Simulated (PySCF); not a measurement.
Isomers of C7H14OS, from PBE0-D3(BJ)/def2-SVP geometry optimisation, gas phase in PySCF. One conformer each, no zero-point energy, no frequencies.

Question: Which isomer lies lower at this level?
A. `[CH3:1][C@@H:2]([CH:3]1[CH2:4][CH2:5][CH2:6]1)[S@@:7]([CH3:8])=[O:9]` with C1–C2–C3–C4 -52°, C1–C2–S7–C8 172°, C2–C3–C4–C5 -144°, C3–C4–C5–C6 19°, C4–C5–C6–C3 -19°, C2–C3–C6–C5 141°: A = 2158, B = 975.4, C = 798.5 MHz, dipole 3.70 D
B. `[CH3:1][C@@H:2]1[CH2:3][CH2:4][CH2:5][S@@:6](=[O:7])[CH2:8][CH2:9]1` with C1–C2–C3–C4 147°, C2–C3–C4–C5 47°, C3–C4–C5–S6 42°, C4–C5–S6–O7 166°: A = 2493, B = 971.3, C = 762.6 MHz, dipole 4.59 D

Answer: B. That is `C[C@@H]1CCC[S@@](=O)CC1`, 19.0 kcal/mol below the other.

```csv
SMILES,mapped SMILES,E (Eh),relative (kcal/mol),relative (kJ/mol),dipole (D)
C[C@@H]1CCC[S@@](=O)CC1,[CH3:1][C@@H:2]1[CH2:3][CH2:4][CH2:5][S@@:6](=[O:7])[CH2:8][CH2:9]1,-747.63758,0.0,0.0,4.59
C[C@@H](C1CCC1)[S@@](C)=O,[CH3:1][C@@H:2]([CH:3]1[CH2:4][CH2:5][CH2:6]1)[S@@:7]([CH3:8])=[O:9],-747.60737,19.0,79.3,3.70
```

As drawn, the higher has a four-membered ring, which the lower lacks.

Timing: of two timed runs behind this (PBE0-D3(BJ)/def2-SVP geometry optimisation; inputs of 23 atoms), the shorter took 3.7 min of wall time and the longer 4.4 min, on one thread of Arm Neoverse V1 (where recorded). Some hosts were shared, so the times are rough.
